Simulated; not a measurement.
All-electron atom: O V in [He] 2s2. All-electron calculation, scalar-relativistic Kohn-Sham, PBE, spin-polarised, spherical densities, finite nucleus; Fermi nuclear charge, rms radius 2.6991 fm. Program: a radial shooting solver on a logarithmic mesh with Libxc functionals.

Unscreened Slater integrals over Kohn-Sham orbitals (eV). They are taken over the spin-up orbitals. Empty in this configuration: 2p.

F0(2s,2s): 26.421
F0(2s,1s): 36.998
G0(2s,1s): 3.2572
F0(2s,2p): 27.470
G1(2s,2p): 16.414
F0(1s,1s): 129.04
F0(1s,2p): 39.912
G1(1s,2p): 5.8105
F0(2p,2p): 29.052
F2(2p,2p): 13.768

Time and hardware: the run behind this took 0.05 s of wall time on one thread (processor not recorded).
